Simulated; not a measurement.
A nudged elastic band was laid between two geometries of C2H8FNOSi (14 atoms, charge 0, multiplicity 1).

Level of theory: RKS B3LYP-D4/def2-SVP.

```yaml
movable_images: 7
climbing_image: yes
spring: 5.0 eV/Å²
optimiser: quadratic models (default)
start_path: IDPP
force_threshold: 0.05 eV/Å
iteration_limit: 60
end_points: relaxed
```

Image 0:

```xyz
14
Properties=species:S:1:pos:R:3
N 0.877 -2.246 0.189
C 0.253 -1.054 0.784
Si -0.336 0.237 -0.456
O 0.972 0.434 -1.484
C -0.806 1.856 0.427
F 0.229 2.219 1.290
H 0.199 -2.752 -0.382
H 1.613 -1.952 -0.456
H -0.579 -1.364 1.442
H 0.977 -0.561 1.456
H -1.539 -0.208 -1.235
H 0.854 0.947 -2.291
H -0.994 2.692 -0.274
H -1.732 1.722 1.019
```

Image 8:

```xyz
14
Properties=species:S:1:pos:R:3
N 0.819 -2.255 0.184
C 0.190 -1.058 0.771
Si -0.392 0.196 -0.519
O 0.854 0.481 -1.606
C -0.869 1.852 0.289
F 0.304 2.344 0.888
H 0.133 -2.781 -0.358
H 1.532 -1.968 -0.489
H -0.645 -1.369 1.424
H 0.912 -0.564 1.448
H -1.519 -0.350 -1.326
H 1.539 1.089 -1.301
H -1.223 2.598 -0.445
H -1.648 1.756 1.067
```

Question: Which bonds break or form, and what moves?

Answer: No bond is made or broken. The dihedral C5–Si3–O4–H12 goes from -70 to 42°.

Question: Give the energies along the band, and the barrier.

Answer: The run converged. The highest image is number 4 of 0 to 8, 2.4 kJ/mol above the first end and 2.8 kJ/mol above the last; the last end lies 0.4 kJ/mol below the first. A vibrational analysis at the climbing image gives one clearly imaginary mode, 207i cm⁻¹: a first-order saddle point.

| image | path coordinate (Å) | energy (kJ/mol) | dihedral C5–Si3–O4–H12 (°) |
| --- | --- | --- | --- |
| 0 | 0.00 | 0.0 | -70 |
| 1 | 0.22 | 0.2 | -61 |
| 2 | 0.44 | 0.9 | -48 |
| 3 | 0.66 | 1.8 | -31 |
| 4 | 0.88 | 2.4 | -11 |
| 5 | 1.05 | 2.0 | 6 |
| 6 | 1.23 | 0.8 | 22 |
| 7 | 1.41 | -0.1 | 35 |
| 8 | 1.58 | -0.4 | 42 |

Question: What is the geometry of the highest image?

Answer: 
```xyz
14
Properties=species:S:1:pos:R:3
N 0.871 -2.260 0.208
C 0.211 -1.084 0.802
Si -0.382 0.177 -0.469
O 0.894 0.359 -1.543
C -0.816 1.858 0.311
F 0.319 2.351 0.962
H 0.207 -2.785 -0.364
H 1.600 -1.947 -0.435
H -0.622 -1.418 1.447
H 0.920 -0.578 1.482
H -1.589 -0.322 -1.199
H 1.154 1.255 -1.785
H -1.145 2.604 -0.436
H -1.637 1.761 1.047
```

Question: What are the harmonic wavenumbers there?

Answer: 207i, 58, 76, 124, 175, 221, 276, 335, 413, 595, 664, 693, 743, 785, 856, 874, 900, 927, 1044, 1071, 1087, 1233, 1273, 1305, 1369, 1427, 1453, 1638, 2179, 3003, 3018, 3054, 3067, 3475, 3552, 3887 cm⁻¹.

Time of the run: 2.9 min on 2 threads of Intel(R) Xeon(R) Platinum 8488C (Sapphire Rapids) (shared host), peak memory 0.34 GiB.
